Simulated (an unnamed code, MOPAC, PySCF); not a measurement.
System: H3S2 (charge +1, singlet). SMILES: S[SH2+]
Coordinates optimised at B3LYP-D3(BJ)/def2-TZVP (unnamed code):
```xyz
5

S     -0.8128    -0.1252     0.5607
S      0.8973     0.1229    -0.5928
H     -1.7033    -0.5286    -0.3799
H      1.6348    -0.5812     0.2913
H     -1.2829     1.1466     0.6035
```
Charge +1, spin multiplicity 1.

Wanted: vertical electron affinity to the doublet, in eV. Terms: frozen cores in correlated levels; six Cartesian d functions in 6-31G* and its kin unless marked 5d; no spin-orbit coupling; open shells spin-unrestricted; each state is the SCF solution reached for its charge and spin; no dispersion term unless named; non-relativistic. Basis-set limits of correlation are two-point, X^-3; Hartree-Fock from the larger set. The bracket is a focal-point correction in the basis named. Ab initio and DFT rows: single points at B3LYP-D3(BJ) geometries (unnamed code). Semi-empirical rows: differences of heats of formation at the shared geometry for vertical values. Sets without +, aug- or the D of def2-TZVPD hold no diffuse functions, which anions need.

| species | coefficient | E at B3LYP/6-31G* (unnamed code), Eh | E at M06-2X/def2-TZVPD (PySCF), Eh | heat of formation at MNDO (MOPAC), kcal/mol |
|---|---|---|---|---|
| charge 0, doublet | -1 | -798.05910 | -798.05991 | 36.26 |
| charge 1, singlet | +1 | -797.85102 | -797.85280 | 215.00 |

Coupled cluster (unnamed code) is a level with limits of its own, used here on species with T1 under 0.025 (0.045 for open shells) and stable references: RI-MP2/CBS(aug-cc-pV(T+d)Z,aug-cc-pV(Q+d)Z)+[CCSD(T)-MP2]/aug-cc-pV(T+d)Z. Value to compare with, RI-MP2/CBS(aug-cc-pV(T+d)Z,aug-cc-pV(Q+d)Z)+[CCSD(T)-MP2]/aug-cc-pV(T+d)Z (unnamed code): 5.67 eV. 1 Eh = 27.2114 eV and 1 eV = 23.0605 kcal/mol.

Task: Compute it at each level from the table, and compare with RI-MP2/CBS(aug-cc-pV(T+d)Z,aug-cc-pV(Q+d)Z)+[CCSD(T)-MP2]/aug-cc-pV(T+d)Z (unnamed code).

Result: 
- B3LYP/6-31G*: the sum of coefficient times E is 0.20808 Eh, or 5.662 eV. Result: 5.66 eV. Its difference against RI-MP2/CBS(aug-cc-pV(T+d)Z,aug-cc-pV(Q+d)Z)+[CCSD(T)-MP2]/aug-cc-pV(T+d)Z (unnamed code) is -0.01 eV.
- M06-2X/def2-TZVPD: the sum of coefficient times E is 0.20711 Eh, or 5.636 eV. Result: 5.64 eV. Its difference against RI-MP2/CBS(aug-cc-pV(T+d)Z,aug-cc-pV(Q+d)Z)+[CCSD(T)-MP2]/aug-cc-pV(T+d)Z (unnamed code) is -0.03 eV.
- MNDO: the sum of coefficient times heat of formation is 178.74 kcal/mol, or 7.75 eV. Its difference against RI-MP2/CBS(aug-cc-pV(T+d)Z,aug-cc-pV(Q+d)Z)+[CCSD(T)-MP2]/aug-cc-pV(T+d)Z (unnamed code) is 2.08 eV.
